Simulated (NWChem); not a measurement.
Molecule: CH₄BF₃O; SMILES of its parts CO.FB(F)F

```xyz
10

B     -0.0917     0.6375    -0.0010
F      0.9603     1.4602     0.2130
F     -1.1037     0.6858     0.8866
F     -0.4654     0.5001    -1.2983
C     -0.0734    -2.0363    -0.0488
O      0.6318    -0.8595     0.3453
H     -0.1863    -2.0788    -1.1410
H     -1.0612    -1.9679     0.4208
H      0.4547    -2.9208     0.3314
H      1.5328    -0.8397    -0.0056
```
Atoms are numbered in this order, from 1.

Level: PBE0/def2-SVP (NWChem), optimised geometry, unscaled harmonic frequencies. 

Problem. List the harmonic frequencies with IR intensities, and the thermochemistry.

Solution. 
```json
[
 {"frequency (cm⁻¹)": "48", "IR intensity (km/mol)": "2.2"},
 {"frequency (cm⁻¹)": "156", "IR intensity (km/mol)": "0.9"},
 {"frequency (cm⁻¹)": "173", "IR intensity (km/mol)": "1.9"},
 {"frequency (cm⁻¹)": "302", "IR intensity (km/mol)": "9.8"},
 {"frequency (cm⁻¹)": "315", "IR intensity (km/mol)": "3.9"},
 {"frequency (cm⁻¹)": "399", "IR intensity (km/mol)": "44.0"},
 {"frequency (cm⁻¹)": "466", "IR intensity (km/mol)": "22.2"},
 {"frequency (cm⁻¹)": "505", "IR intensity (km/mol)": "21.9"},
 {"frequency (cm⁻¹)": "625", "IR intensity (km/mol)": "269.8"},
 {"frequency (cm⁻¹)": "652", "IR intensity (km/mol)": "91.8"},
 {"frequency (cm⁻¹)": "858", "IR intensity (km/mol)": "158.8"},
 {"frequency (cm⁻¹)": "1072", "IR intensity (km/mol)": "16.6"},
 {"frequency (cm⁻¹)": "1108", "IR intensity (km/mol)": "67.2"},
 {"frequency (cm⁻¹)": "1181", "IR intensity (km/mol)": "0.7"},
 {"frequency (cm⁻¹)": "1308", "IR intensity (km/mol)": "258.3"},
 {"frequency (cm⁻¹)": "1319", "IR intensity (km/mol)": "235.4"},
 {"frequency (cm⁻¹)": "1385", "IR intensity (km/mol)": "281.0"},
 {"frequency (cm⁻¹)": "1458", "IR intensity (km/mol)": "8.3"},
 {"frequency (cm⁻¹)": "1470", "IR intensity (km/mol)": "4.0"},
 {"frequency (cm⁻¹)": "1484", "IR intensity (km/mol)": "17.1"},
 {"frequency (cm⁻¹)": "3083", "IR intensity (km/mol)": "18.3"},
 {"frequency (cm⁻¹)": "3195", "IR intensity (km/mol)": "6.5"},
 {"frequency (cm⁻¹)": "3221", "IR intensity (km/mol)": "0.5"},
 {"frequency (cm⁻¹)": "3844", "IR intensity (km/mol)": "133.8"}
]
```

```yaml
zero_point_energy: 42.3 kcal/mol
thermal correction to the enthalpy at 298.15 K (with zero-point energy): 47.3 kcal/mol
heat capacity Cv: 23.0 cal/(mol K)
entropy at 298.15 K and 1 atm (symmetry number 1): 82.5 cal/(mol K)
dipole_moment: 5.37 D
```

Rigid rotor and harmonic oscillator; modes under 100 cm⁻¹ make the entropy uncertain.
